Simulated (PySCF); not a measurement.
The numbers are results of PySCF with M06-2X/def2-TZVP // B3LYP-D3(BJ)/def2-SVP, not measurements. Gas-phase values, no solvent. One relaxed conformer stands for a flexible species; it need not be the lowest. Excitations are Tamm–Dancoff values on a coarser integration grid. The basis has no diffuse functions, so Rydberg states are missing or too high.

Reference species (SMILES): `C[N](C)[Al]([I])[N](C)C` (C–N–Al–I torsion -20°, I–Al–N–C torsion -20°) (neutral, multiplicity 1).

```
Quantity                  Value
----------------------  -------
T1 excitation (TDA)     4.64 eV
S1 oscillator strength    0.004
```

Changed species: `C[N]([Al]([N](C)C)[N](C)C)C` (0 of 3 N(CH3)2 replaced by I; the reference has 1 of 3 N(CH3)2 replaced by I).

Predict the effect on the T1 excitation (TDA) and S1 oscillator strength.

the T1 excitation (TDA) increases by 0.25 eV, to 4.89 eV; the S1 oscillator strength is nearly the same.
